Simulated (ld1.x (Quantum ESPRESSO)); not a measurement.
**protactinium (Pa), TM: configuration errors across variants**

```json
{"Element": "Pa (Z = 91)", "Generator": "ld1.x (Quantum ESPRESSO) 7.5", "Type": "norm-conserving Troullier–Martins (Kleinman–Bylander form)", "Functional": "PBE", "Relativity": "scalar-relativistic", "Frozen core": "[Xe] 4f14 5d10", "Valence charge": "13", "Reference configuration": "5f2 6s2 6p6 6d1 7s2 7p0", "Partial waves": "6s (bound): rc 2.65 bohr; 6d (bound): rc 2.35 bohr; 5f (bound): rc 1.65 bohr; 6p (bound): rc 2.30 bohr", "Local potential": "the p channel", "Core correction": "none"}
```

Occupied shells without a wave of their own: 7s. They enter only through the test configuration that unscreens the potential.

All-electron excitation energies from the reference (eV): (1) 5f2 6s2 6p6 6d1 7s1 7p0 6.588; (2) 5f2 6s2 6p6 6d1 7s0 7p0 18.413; (3) 5f2 6s2 6p6 6d0 7s0 7p0 36.300; (4) 5f2 6s2 6p6 6d2 7s0 7p0 7.989; (5) 5f2 6s2 6p5 6d1 7s2 7p0 26.666; (6) 5f2 6s2 6p6 6d1.5 7s1.5 7p0 0.914.

For the base: The 7s level has no wave, so the channel is fitted at the deeper level alone: the likely source of the large errors.

On the changes marked as counting shells twice: ld1.x takes every shell without a wave as core, so the model core holds the marked electrons as well and exchange and correlation see them twice. This cancels in the reference configuration, but the file is broken for other ones, and its errors say nothing about a proper core correction.

Tests that are not counted but printed errors over 1 eV. “base”: 5f2 6s2 6p6 6d1 7s0 7p2 (solver errors, printed error -10.3 eV). “wave 5f (bound): rc 1.65 bohr becomes 5f (bound): rc 1.82 bohr”: 5f2 6s2 6p6 6d1 7s0 7p2 (solver errors, printed error -10.3 eV). “core correction a·sin(br)/r model core inside 0.88 bohr (7s counted twice)”: 5f2 6s2 6p6 6d1 7s0 7p2 (solver errors, printed error -10.8 eV).

8 further variants failed, have other tests or another functional or relativity, and are left out.

A true bound ghost makes a file unfit for plane-wave use even where its test errors are small: the radial tests pick states by their node count and pass the ghost by. Where a test does run into it, the solver fails or the error is huge.

The file “base” misses its own reference levels by 0.9 eV. The file “wave 5f (bound): rc 1.65 bohr becomes 5f (bound): rc 1.82 bohr” misses its own reference levels by 0.9 eV. The file “core correction a·sin(br)/r model core inside 0.88 bohr (7s counted twice)” misses its own reference levels by 0.9 eV.

Errors AE − PS in meV (a dash: test not solved or not reliable):

| change | (1) | (2) | (3) | (4) | (5) | (6) | bound ghosts |
| --- | --- | --- | --- | --- | --- | --- | --- |
| base | -1129 | -2887 | -3807 | -2145 | -17 | -428 | none |
| wave 5f (bound): rc 1.65 bohr becomes 5f (bound): rc 1.82 bohr | -1129 | -2887 | -3807 | -2145 | -17 | -428 | none |
| core correction a·sin(br)/r model core inside 0.88 bohr (7s counted twice) | -1237 | -3326 | -4557 | -2329 | -60 | -431 | none |

Q: Give the same row for: wave 6d (bound): rc 2.35 bohr becomes 6d (bound): rc 1.68 bohr.

A: -1128, -2884, -3810, -2131, -17, -427; bound ghosts: d. Not counted: 5f2 6s2 6p6 6d1 7s0 7p2 (pseudo-atom not self-consistent, printed error -1031 eV).

Time and hardware: 4 timed runs behind this took 4 to 6.3 s of wall time each, on one thread (processor not recorded).
